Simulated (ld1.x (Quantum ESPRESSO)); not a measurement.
## PBE PAW dataset for La, scalar-relativistic all-electron reference.

ld1.x (Quantum ESPRESSO) 7.5 input, shortened:

```
&input
   title='La', zed=57., rel=1, dft='PBE', iswitch=3,
   config='[Xe] 4f0 5d1 6s2 6p0'
 /
 &inputp
   pseudotype=3, lpaw=.true., tm=.true., lloc=-1, rcloc=1.55,
   nlcc=.true., new_core_ps=.true., rcore=1.00,
   which_augfun='PSQ', rmatch_augfun_nc=.true.
 /
8
5S  1  0   2.00   0.00  2.85  3.10  0.0
6S  2  0   2.00   0.00  2.85  3.10  0.0
5P  2  1   6.00   0.00  2.50  2.90  0.0
6P  3  1   0.00   0.00  2.50  2.90  0.0
4D  3  2  10.00   0.00  1.00  1.35  0.0
5D  4  2   1.00   0.00  1.00  1.35  0.0
4F  4  3   0.00   0.00  1.10  2.04  0.0
4F  4  3   0.00   0.05  1.10  2.04  0.0
 &test
   configts(1)='4d10 4f0 5s2 5p6 5d1 6s2 6p0'
 /
```

All-electron outer shells of the reference configuration (PBE, scalar-relativistic, ld1.x):

| shell | level (eV) | outermost node (bohr) | outermost maximum (bohr) |
| --- | --- | --- | --- |
| 4s | -266.46 | 0.34 | 0.61 |
| 4p | -200.00 | 0.34 | 0.63 |
| 4d | -103.85 | 0.32 | 0.68 |
| 5s | -38.92 | 0.77 | 1.41 |
| 5p | -22.40 | 0.83 | 1.58 |
| 4f | -4.35 | – | 0.75 |
| 6s | -3.68 | 1.86 | 3.84 |
| 5d | -3.09 | 0.95 | 2.21 |
| 6p | -1.35 | 2.21 | 4.93 |

**Question.** Does the generator finish with these settings?

**Answer.** Yes, a potential is produced and its reference levels are reproduced.

**Question.** Is the overlap operator S = 1 + Σ q|β⟩⟨β| positive definite (Bessel basis up to 400 Ry)?

**Answer.** No: its lowest eigenvalue is -0.223, in the p channel, so the generalised eigenproblem breaks down once the basis is large enough.

Its largest configuration-test error is +26 meV (4d10 4f0 5s2 5p6 5d1 6s0 6p0). Test run stopped at test 3 of 7 (negative rho).

The ghost test of this file was not conclusive. Its overlap operator is not positive definite in a basis up to 400 Ry (lowest eigenvalue s -0.07, p -0.22), so the file is unfit for use: the generalised eigenproblem breaks down once the basis is large enough, and its test numbers describe a broken file.

Cost: the calculation behind this needed 2.4 s of wall time on one thread (processor not recorded).
